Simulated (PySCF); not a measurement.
Two species compared at the same levels of theory.

First species: C2H11O2PSi3.
InChI=1S/C2H11O2PSi3/c1-4-2(3)8-5(6)7/h8H2,1,6-7H3

Second species: C6H9FOSi.
Atom-mapped SMILES: `[CH2:1]=[CH:2][CH2:3][SiH2:4]/[C:5]([F:6])=[CH:7]/[CH:8]=[O:9]` (hydrogens: H10, H11 on C1; H12 on C2; H13, H14 on C3; H15, H16 on Si4; H17 on C7; H18 on C8)

Levels: PBE0/pcSseg-1 for dipole moment, HOMO energy, LUMO energy and HOMO–LUMO gap; GFN2-xTB for rotational constant A and rotational constant C. Geometries: GFN2-xTB. All species are isolated and taken at one optimised geometry, non-relativistic unless stated; the electronic structure was computed with PySCF and density fitting.

Dipoles, sizes and rotational constants follow the conformer. The torsions of the flexible species, by atom-mapped SMILES:
- `[CH3:1][O:2][C:3](=[O:4])[SiH2:5][P:6]([SiH3:7])[SiH3:8]`: C1–O2–C3–O4 0°, O2–C3–Si5–P6 -148°, C3–Si5–P6–Si7 -146°
- `[CH2:1]=[CH:2][CH2:3][SiH2:4]/[C:5]([F:6])=[CH:7]/[CH:8]=[O:9]`: C1–C2–C3–Si4 -102°, C2–C3–Si4–C5 63°, C3–Si4–C5–F6 79°, C5–C7–C8–O9 180°

```
             property   column X   column Y
        dipole moment     4.06 D     2.43 D
          HOMO energy   -7.38 eV   -7.02 eV
          LUMO energy   -1.97 eV   -0.83 eV
        HOMO–LUMO gap    5.41 eV    6.19 eV
rotational constant A  1.832 GHz  1.880 GHz
rotational constant C  0.656 GHz  0.455 GHz
```

Which column belongs to which species?

Column X is the second species and column Y the first. The first has 19 atoms and 96 electrons, the second 18 and 76.

How does each property change from the first species to the second?

dipole moment +1.63 D; HOMO energy -0.36 eV; LUMO energy -1.14 eV; HOMO–LUMO gap -0.78 eV; rotational constant A -0.048 GHz; rotational constant C +0.201 GHz.

On the first: A dipole of 2.43 D is allowed in C1, and pure rotational transitions are dipole-allowed. In atomic units the dipole is 0.96 e·bohr (1 au = 2.5417 D).

On the second: The dipole matches unit charges of opposite sign 0.84 Å apart (1 e·Å = 4.8032 D). A dipole of 4.06 D is allowed in C1, and pure rotational transitions are dipole-allowed.

Timing: of two timed runs behind this (PBE0/pcSseg-1 NMR shielding; inputs of 18 to 19 atoms), the shorter needed 86 s of wall time and the longer 87 s, on one thread of Arm Neoverse N1. The hosts were shared with other jobs.
